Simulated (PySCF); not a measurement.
PBE against CAM-B3LYP for molecules with a metal or metalloid centre: HOMO–LUMO gap of the Kohn–Sham levels.

Values in eV, from PySCF. Where two bases are given, the first is that of PBE. CAM-B3LYP is a level with its own limits.

| system | basis | PBE | CAM-B3LYP | PBE − CAM-B3LYP |
|---|---|---|---|---|
| Si(Cl)2(SiH3)2 singlet | def2-TZVP | 4.82 | 9.10 | -4.28 |
| Al(F)(OH)2(OH2) singlet | def2-TZVP | 5.76 | 10.73 | -4.97 |
| In(Et)(Vi)(NH2) singlet | def2-TZVP | 3.74 | 7.92 | -4.18 |
| Al(Me)2(OSiH3) singlet | def2-TZVP | 5.33 | 9.70 | -4.37 |
| Ga2(mu-Cl)2(Me)4 singlet | def2-SVP | 5.61 | 9.89 | -4.28 |
| Si(Cl)2 singlet | def2-TZVP | 3.01 | 7.25 | -4.24 |
| Sn(Me)(OH) singlet | def2-TZVP | 2.45 | 6.33 | -3.88 |
| Ga(Me)3(NH3) singlet | def2-SVP | 5.12 | 9.42 | -4.30 |
| Si(Vi)(OMe)3 singlet | def2-SVP | 5.16 | 10.19 | -5.03 |
| Sn(H)(SH)3 singlet | def2-TZVP | 3.78 | 8.15 | -4.37 |
| Al(H)(OMe)(OEt) singlet | def2-TZVP | 5.75 | 10.40 | -4.65 |
| In(H)(Cl)(Br) singlet | def2-TZVP | 4.35 | 8.56 | -4.21 |
| [CH3][Al]([CH3])[O][Al]([OH])[OH] singlet | def2-TZVP | 4.92 | 9.22 | -4.30 |
| Al(OH)(OMe)(OiPr) singlet | def2-SVP | 5.42 | 10.18 | -4.77 |
| Ga(Me)(Vi)(OEt) singlet | def2-SVP | 4.00 | 8.60 | -4.60 |
| Ga(Cl)(Et)(Vi) singlet | def2-TZVP | 4.06 | 8.47 | -4.41 |
| In(Cl)2(SiH3) singlet | def2-TZVP | 4.27 | 8.23 | -3.96 |
| Sn(Et)(OMe)2(NH2) singlet | def2-SVP | 3.74 | 8.69 | -4.94 |
| Zn(GeH3)2 singlet | def2-TZVP | 3.92 | 7.55 | -3.63 |
| In(Br)(Et)(Vi) singlet | def2-TZVP | 3.72 | 7.82 | -4.10 |
| Ga(H)(Me)(OH) singlet | def2-TZVP | 5.28 | 9.63 | -4.35 |
| [CH3][Al]([CH3])[SiH](F)F singlet | def2-TZVP | 3.59 | 7.85 | -4.25 |
| Zn(I)2 singlet | def2-TZVP | 3.97 | 8.01 | -4.04 |
| B(H)3(py) singlet | def2-TZVP | 3.31 | 7.73 | -4.42 |

### Question
What do these rows say about the size and sign of the difference from CAM-B3LYP?

### Answer
The mean difference from CAM-B3LYP is -4.36 eV (median -4.30) and the mean absolute one 4.36 eV (median 4.30); PBE lies above in 0 and below in 24 of 24 cases. It is closest for Zn(GeH3)2 singlet (-3.63), Sn(Me)(OH) singlet (-3.88), In(Cl)2(SiH3) singlet (-3.96) and furthest off for Si(Vi)(OMe)3 singlet (-5.03), Al(F)(OH)2(OH2) singlet (-4.97), Sn(Et)(OMe)2(NH2) singlet (-4.94).
